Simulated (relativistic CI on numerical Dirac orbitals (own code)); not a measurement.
## Sensitivity of the levels of Og⁵⁵⁺ to α and to the nuclear radius

Method of calculation: Dirac-Coulomb-Breit CI, orbitals from a KLI potential per configuration, derivatives by finite differences, unscaled Slater integrals, QED left out (own radial code, finite nucleus).

CI space (outside the closed core [Kr] 4d10 4f14): 5s²5p, 5s²5d, 5s5p², 5p³, 5s²5f, 5s5p5d, 5s5p5f, 5p5d². Levels of other configurations are missing.

With x = (α/α₀)² − 1 an excitation energy changes as ω = ω₀ + qx; K = 2q/ω₀ is the relative enhancement. Terms are leading LS components, so labels can repeat. The field-shift factor is F = δν/δ⟨r²⟩ for the transition from the lowest level.

Lowest level 5s²5p ²P°1/2.

```csv
Level,ω₀ (cm⁻¹),q (cm⁻¹),K,F (GHz/fm²)
5s5p² ⁴P1/2,1040688,104100,0.2,-48900
5s²5p ²P°3/2,3193321,6.155e+06,3.85,-19300
5s5p² ⁴P3/2,4110817,6.245e+06,3.04,-67700
5s5p² ²D5/2,4187904,6.25e+06,2.98,-67600
5s5p² ²D3/2,4277241,6.197e+06,2.9,-66400
5s5p² ²P1/2,4284842,6.188e+06,2.89,-67100
5s²5d ²D3/2,4800035,6.234e+06,2.6,-19200
5s²5d ²D5/2,5306020,6.812e+06,2.57,-18600
5p³ ²P°3/2,5310169,6.354e+06,2.39,-115000
5s5p5d ⁴F°3/2,5654128,6.369e+06,2.25,-67700
5s5p5d ⁴F°5/2,5729579,6.384e+06,2.23,-67300
5s5p5d ⁴D°1/2,5821836,6.331e+06,2.17,-67300
5s5p5d ²P°3/2,5833090,6.312e+06,2.16,-67600
```

At this charge energies of transitions that change n are usually good to better than 1 %, and those within a shell (Δn = 0) to a few per cent.
